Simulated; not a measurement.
Correlation energies of CH3Cl2ISi, SMILES `C[Si](Cl)(Cl)I` by basis set

Cartesian coordinates in Å:
```
C 0.5210 0.2286 0.9043
Si -0.3775 -0.0987 -0.6737
Cl -2.1341 0.9427 -0.7124
Cl 0.7514 0.5073 -2.2643
I -0.8655 -2.4664 -0.9165
H 0.7305 1.2971 0.9921
H 1.4628 -0.3230 0.9177
H -0.0887 -0.0875 1.7527
```

The species carries charge 0 and has multiplicity 1. Correlated methods include outer-core shells of I, which these sets cover unevenly. I takes the def2 core potential. The geometry is a stationary point of PBE0-D4/def2-TZVP. Frozen core, restricted reference.

```csv
basis,HF (Eh),MP2 corr.,CCSD corr.,(T),CCSD(T) total
def2-SVP,-1543.94995,-0.61924,-0.66776,-0.01700,-1544.63471
def2-TZVPP,-1544.42853,-1.16780,-1.18315,-0.04175,-1545.65343
def2-QZVPP,-1544.46593,-1.40035,–,–,–
```

Wall times of runs on this molecule (8 atoms): PBE0-D4/def2-SVP single point, 0.9 s; CCSD(T)/def2-TZVPP single point, 99 s. They ran on 4 threads of Intel Xeon Platinum 8581C. The hosts were shared, and the program was a development build.
